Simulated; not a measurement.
Input file:

```yaml
crystal:
  periodic: [false, false, false]
  atoms:
    - { symbol: Ga, position_ang: [0.0, 0.0, 0.0] }
    - { symbol: C, position_ang: [0.0, 0.0, 2.33] }
    - { symbol: H, position_ang: [-0.9996, -0.3092, 2.7005] }
    - { symbol: H, position_ang: [0.7676, -0.7111, 2.7005] }
    - { symbol: H, position_ang: [0.232, 1.0203, 2.7005] }
    - { symbol: H, position_ang: [1.3596, 0.0, -0.785] }
    - { symbol: Cl, position_ang: [-1.9398, 0.0, -1.12] }
    - { symbol: H, position_ang: [-0.2395, -1.7584, 0.5897] }
    - { symbol: H, position_ang: [-0.1908, -1.4007, 1.5733] }
basis:
  gaussian: { orbitals: def2-SVP }
hamiltonian:
  xc: cam_b3lyp
relax:
  f_tol: 0.15
  max_steps: 25
  restrain:
    - { distance: [0, 7], at: 2.77, k: 30.0 }
    - { distance: [8, 1], at: 2.31, k: 30.0 }
    - { distance: [0, 1], at: 1.98, k: 30.0 }
    - { distance: [8, 7], at: 0.66, k: 30.0 }
```

Launched with:

```bash
$ dft run input.yaml --threads 4 --pin off --max-ram 5120MiB --backend cpu --events-out ev --progress --plain --runs-dir out
```

Hardware: 4 threads of Intel(R) Xeon(R) Platinum 8259CL CPU @ 2.50GHz (Skylake/Cascade Lake), with other jobs on the host.

Problem. Roughly how long does this run take, and how much memory?

Solution. 15 s, with a peak of 0.26 GiB, for 8 ionic steps.
